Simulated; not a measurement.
Positional isomers: azulene hydroxy+boryl. All species are isolated molecules in the gas phase. One relaxed conformer stands for each flexible species; it need not be the lowest. Strings in code marks are SMILES.

Quantity: electronic energy of isomers of C10H9BO relative to `Bc1c(O)cc2cccccc1-2`, in kJ/mol. The restricted reference of `Bc1c(O)cc2cccccc1-2`, `Bc1cc(O)cc2cccc-2c1`, `Bc1cc(O)ccc2cccc1-2` and `Bc1ccc2cccc(O)cc1-2` is unstable towards unrestricted orbitals.

A: `Bc1cc(O)cc2cccc-2c1`
B: `Bc1cc(O)ccc2cccc1-2`
C: `Bc1ccc2cccc(O)cc1-2`

Question: Order them by electronic energy of isomers of C10H9BO relative to `Bc1c(O)cc2cccccc1-2` (lowest first) at the level frozen-core MP2/cc-pVDZ // PBE0-D3(BJ)/def2-SVP.

Answer: C (24.70 kJ/mol), A (54.7 kJ/mol), B (63.1 kJ/mol)
